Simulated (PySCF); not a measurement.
Intended: Sn (SMILES [Sn-]), charge -1, quartet (all electrons, no relativity), WB97X/3-21G run with PySCF.

Input for PySCF:
```python
from pyscf import gto, scf, dft

mol = gto.Mole()
mol.atom = '''
    Sn    0.000000    0.000000    0.000000
'''
mol.basis = '3-21g'
mol.charge = -1
mol.spin = 3
mol.verbose = 4
mol.build()

mf = dft.UKS(mol)
mf.xc = 'wb97x'
mf.grids.level = 0
mf.kernel()
mf.analyze()
```

The log (banner, timings and long lists left out):

```
PySCF version 2.14.0

[INPUT] verbose = 4
[INPUT] num. atoms = 1
[INPUT] num. electrons = 51
[INPUT] charge = -1
[INPUT] spin (= nelec alpha-beta = 2S) = 3
[INPUT] symmetry False subgroup None
[INPUT] Mole.unit = angstrom
[INPUT] Symbol           X                Y                Z      unit          X                Y                Z       unit  Magmom
[...]
nuclear repulsion = 0
number of shells = 13
number of NR pGTOs = 81
number of NR cGTOs = 31
basis = 3-21g
ecp = {}

******** <class 'pyscf.dft.uks.UKS'> ********
method = UKS
initial guess = minao
damping factor = 0
level_shift factor = 0
DIIS = <class 'pyscf.scf.diis.CDIIS'>
diis_start_cycle = 1
diis_space = 8
diis_damp = 0
SCF conv_tol = 1e-09
SCF conv_tol_grad = None
SCF max_cycles = 50
direct_scf = True
direct_scf_tol = 1e-13
number electrons alpha = 27  beta = 24
XC library pyscf.dft.libxc version 7.1.2
    S. Lehtola, C. Steigemann, M. J. T. Oliveira, and M. A. L. Marques,  SoftwareX 7, 1–5 (2018)
XC functionals = wb97x
    J.-D. Chai and M. Head-Gordon,  J. Chem. Phys. 128, 084106 (2008)
radial grids:
    Treutler-Ahlrichs [JCP 102, 346 (1995); DOI:10.1063/1.469408] (M4) radial grids

becke partition: Becke, JCP 88, 2547 (1988); DOI:10.1063/1.454033
pruning grids: <function nwchem_prune>
grids dens level: 0
symmetrized grids: False
atomic radii adjust function: <function treutler_atomic_radii_adjust>
small_rho_cutoff = 0
Set gradient conv threshold to 3.16228e-05
tot grids = 2832
init E= -5985.79260113634

cycle= 1 E= -5998.86733154155  delta_E= -13.1  |g|= 0.126  |ddm|= 1.05
cycle= 2 E= -5998.88586653028  delta_E= -0.0185  |g|= 0.0171  |ddm|= 0.537
cycle= 3 E= -5998.88607493114  delta_E= -0.000208  |g|= 0.00314  |ddm|= 0.0431
cycle= 4 E= -5998.88609313548  delta_E= -1.82e-05  |g|= 0.000435  |ddm|= 0.0166
cycle= 5 E= -5998.88609350434  delta_E= -3.69e-07  |g|= 1.56e-05  |ddm|= 0.00264
cycle= 6 E= -5998.88609350482  delta_E= -4.74e-10  |g|= 3.89e-06  |ddm|= 8.35e-05
Extra cycle  E= -5998.88609350485  delta_E= -2.82e-11  |g|= 1.3e-06  |ddm|= 1.84e-05
converged SCF energy = -5998.88609350485  <S^2> = 3.7500003  2S+1 = 4.0000002
**** SCF Summaries ****
Total Energy =                       -5998.886093504846940
Nuclear Repulsion Energy =               0.000000000000000
One-electron Energy =                -8288.076669613750710
Two-electron Energy =                 2289.190576108904224
Two-electron Coulomb Energy =         2450.677623374738232
DFT Exchange-Correlation Energy =     -161.487047265833979
**** MO energy ****
                             alpha | beta                alpha | beta
[...]
To work with the spin densities directly, `use mulliken_meta_spin()` only printing them here.

 ** Mulliken spin pop alpha/beta on meta-lowdin orthogonal AOs **
 ** Mulliken Spin Density (per AO)  **
spin_pop of  0 Sn 1s        0.00000
spin_pop of  0 Sn 2s        0.00000
spin_pop of  0 Sn 3s        0.00000
spin_pop of  0 Sn 4s        0.00001
spin_pop of  0 Sn 5s       -0.00000
spin_pop of  0 Sn 6s       -0.00001
spin_pop of  0 Sn 2px       0.00000
spin_pop of  0 Sn 2py       0.00000
spin_pop of  0 Sn 2pz       0.00000
spin_pop of  0 Sn 3px       0.00003
spin_pop of  0 Sn 3py       0.00003
spin_pop of  0 Sn 3pz       0.00003
spin_pop of  0 Sn 4px       0.00016
spin_pop of  0 Sn 4py       0.00016
spin_pop of  0 Sn 4pz       0.00016
spin_pop of  0 Sn 5px       0.99549
spin_pop of  0 Sn 5py       0.99549
spin_pop of  0 Sn 5pz       0.99549
spin_pop of  0 Sn 6px       0.00432
spin_pop of  0 Sn 6py       0.00432
spin_pop of  0 Sn 6pz       0.00432
spin_pop of  0 Sn 3dxy     -0.00000
spin_pop of  0 Sn 3dyz      0.00000
spin_pop of  0 Sn 3dz^2    -0.00000
spin_pop of  0 Sn 3dxz      0.00000
spin_pop of  0 Sn 3dx2-y2   -0.00000
spin_pop of  0 Sn 4dxy      0.00000
spin_pop of  0 Sn 4dyz      0.00000
spin_pop of  0 Sn 4dz^2    -0.00000
spin_pop of  0 Sn 4dxz      0.00000
spin_pop of  0 Sn 4dx2-y2    0.00000
 ** Mulliken Spin Density (per atom)  **
spin density of  0 Sn =      3.00000
 ** Mulliken pop alpha/beta on meta-lowdin orthogonal AOs **
 ** Mulliken pop       alpha | beta **
[...]
In total            27.00000 | 24.00000
 ** Mulliken atomic charges   ( Nelec_alpha | Nelec_beta ) **
charge of  0Sn =     -1.00000  (    27.00000     24.00000 )

WARN: System has nonzero charge -1; the dipole moment is origin-dependent.
Location of origin: [0. 0. 0.]

Dipole moment(X, Y, Z, Debye):  0.00000,  0.00000,  0.00000
```

Question: Find the mistake and give the fix.

Answer: grids.level = 0 is too coarse. The run ends without an error, but with the wrong result: -5998.88609 Eh against -5998.86765 Eh for the correct input (-11.58 kcal/mol). Mend: leave the default.
```diff
 mf.xc = 'wb97x'
-mf.grids.level = 0
 mf.kernel()
```
